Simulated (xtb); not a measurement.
xtb input (GFN-FF):

```bash
xtb mol.xyz --gfnff --opt tight --chrg 1 --uhf 0
```
mol.xyz:
```
3

Bi     0.20241205     0.09192565     0.07165577
F     -1.09530629     0.66388195    -1.26837122
F     -0.77138265    -1.51164069     0.60754579
```

Output:

```
           -------------------------------------------------
          |                Calculation Setup                |
           -------------------------------------------------

          ==================== Thresholds ====================
          CN  :   150.00000
          rep :   500.00000
          disp:  2500.00000
          HB1 :   250.00000
          HB2 :   450.00000

          Pauling EN used:
          Z : 9  EN :  3.98
          Z :83  EN :  2.02
          electric field strengths (au): 0.000

           -------------------------------------------------
          |           Force Field Initialization            |
           -------------------------------------------------

          distances ...
          ----------------------------------------
          generating topology and atomic info file ...
          pair mat ...
          computing topology distances matrix with Floyd-Warshall algo ...
          making topology EEQ charges ...
          #fragments for EEQ constrain: 1
          ----------------------------------------
          generating topology and atomic info file ...
          pair mat ...
          computing topology distances matrix with Floyd-Warshall algo ...
          making topology EEQ charges ...
          #fragments for EEQ constrain: 1
          rings ...
          # BATM   0
          # H in HB   0
          doing iterative Hueckel for 2 subsystem(s) ...

  atom   neighbors  erfCN metchar sp-hybrid imet pi  qest     coordinates
    1  Bi      2    1.92   0.00         2    0    0   0.854    0.382503    0.173714    0.135410
    2  F       1    0.98   0.00         0    0    0   0.073   -2.069829    1.254555   -2.396874
    3  F       1    0.98   0.00         0    0    0   0.073   -1.457702   -2.856587    1.148095

          #atoms :   3
          #bonds :   2
          #angl  :   1
          #tors  :   0
          #nmol  :   1
          #optfrag :   1
           -------------------------------------------------
          |                   G F N - F F                   |
          |          A general generic force-field          |
          |                  Version 1.0.3                  |
           -------------------------------------------------
          Number of HB bonds (bound hydrogen)     0
          Number of HB bonds (unbound hydrogen)   0
          Number of XB bonds                      0

 E+G (total)                   0 d,  0 h,  0 min,  0.000 sec
 distance/D3 list               ...        0 min,  0.000 sec (  1.190%)
[...]
     iter. time                 ...        0 min,  0.000 sec
 * total energy  :     1.3000092 Eh     change       -0.3129321E-06 Eh
   gradient norm :     0.0000721 Eh/α   predicted    -0.2124295E-06 ( -32.12%)
   displ. norm   :     0.0009815 α      lambda       -0.3487325E-07
   maximum displ.:     0.0008335 α      in ANC's #1, #2, #3, ...

   *** GEOMETRY OPTIMIZATION CONVERGED AFTER 8 ITERATIONS ***

------------------------------------------------------------------------
 total energy gain   :        -0.0044612 Eh       -2.7995 kcal/mol
 total RMSD          :         0.5330592 a0        0.2821 Å
 total power (kW/mol):        -1.4641199 (step)********** (real)
------------------------------------------------------------------------

 ANCopt (total)                0 d,  0 h,  0 min,  0.001 sec
 optimizer setup                ...        0 min,  0.000 sec (  8.735%)
 model hessian                  ...        0 min,  0.000 sec (  9.329%)
 ANC generation                 ...        0 min,  0.000 sec (  9.733%)
 coordinate transformation      ...        0 min,  0.000 sec (  2.850%)
 single point calculation       ...        0 min,  0.000 sec ( 16.533%)
 optimization log               ...        0 min,  0.000 sec ( 14.018%)
 hessian update                 ...        0 min,  0.000 sec (  1.359%)
 rational function              ...        0 min,  0.000 sec ( 16.915%)

================
 final structure:
================
3
 xtb: 6.7.1 (edcfbbe)
Bi           0.02788061212598        0.01266201316191        0.00987000062970
F           -1.04145673799203        0.92794205391210       -1.43099911552556
F           -0.65070076413396       -1.69643715707401        0.83195945489587

 Bond Distances (Angstroems)
 ---------------------------
Bi1-F2=2.0143        Bi1-F3=2.0143        F2-Bi1=2.0143        F3-Bi1=2.0143
 Bi F  Rav=2.0143 sigma=0.0000  Rmin=2.0143  Rmax=2.0143     2

 selected bond angles (degree)
 --------------------
F3-Bi1-F2=119.91

 selected dihedral angles (degree)
 ---------------------------------

           -------------------------------------------------
          |                Final Singlepoint                |
           -------------------------------------------------
         :::::::::::::::::::::::::::::::::::::::::::::::::::::
         ::                     SUMMARY                     ::
         :::::::::::::::::::::::::::::::::::::::::::::::::::::
         :: total energy               1.300009164199 Eh    ::
         :: gradient norm              0.000072134811 Eh/a0 ::
         ::.................................................::
         :: bond energy               -0.130603964435 Eh    ::
         :: angle energy               0.000000022353 Eh    ::
         :: torsion energy             0.000000000000 Eh    ::
         :: repulsion energy           0.004873976087 Eh    ::
         :: electrostat energy         1.426296627017 Eh    ::
         :: dispersion energy         -0.000557496823 Eh    ::
         :: HB energy                  0.000000000000 Eh    ::
         :: XB energy                  0.000000000000 Eh    ::
         :: bonded atm energy          0.000000000000 Eh    ::
         :: external energy            0.000000000000 Eh    ::
         :: add. restraining           0.000000000000 Eh    ::
         :: total charge               1.000000000000 e     ::
         :::::::::::::::::::::::::::::::::::::::::::::::::::::

           -------------------------------------------------
          |                Property Printout                |
           -------------------------------------------------

molecular dipole:
                 x           y           z       tot (Debye)
 q only:        0.101       0.046       0.036       0.296
           -------------------------------------------------
          |                Geometry Summary                 |
           -------------------------------------------------

      molecular mass/u    :      246.9772054
   center of mass at/Å    :       -0.1065758      -0.0484015      -0.0377288
  moments of inertia/u·Å² :        0.3269974E+02   0.1155202E+03   0.1482199E+03
rotational constants/cm⁻¹ :        0.5155281E+00   0.1459280E+00   0.1137339E+00

 * 2 selected distances

     #   Z          #   Z                                           value/Å
     1  83 Bi       2   9 F                                       2.0142801 (max)
     1  83 Bi       3   9 F                                       2.0142801 (min)

 * 1 distinct bonds (by element types)

   Z      Z             #   av. dist./Å        max./Å        min./Å
   9 F   83 Bi          2     2.0142801     2.0142801     2.0142801

optimized geometry written to: xtbopt.xyz

           -------------------------------------------------
          | TOTAL ENERGY                1.300009164199 Eh   |
          | GRADIENT NORM               0.000072134811 Eh/α |
           -------------------------------------------------
########################################################################
[WARNING] Runtime exception occurred
-1- gfnff_setup: Could not read topology file.
########################################################################

------------------------------------------------------------------------
------------------------------------------------------------------------
 total:
 SCF:
 ANC optimizer:
Note: The following floating-point exceptions are signalling: IEEE_UNDERFLOW_FLAG IEEE_DENORMAL
normal termination of xtb
```
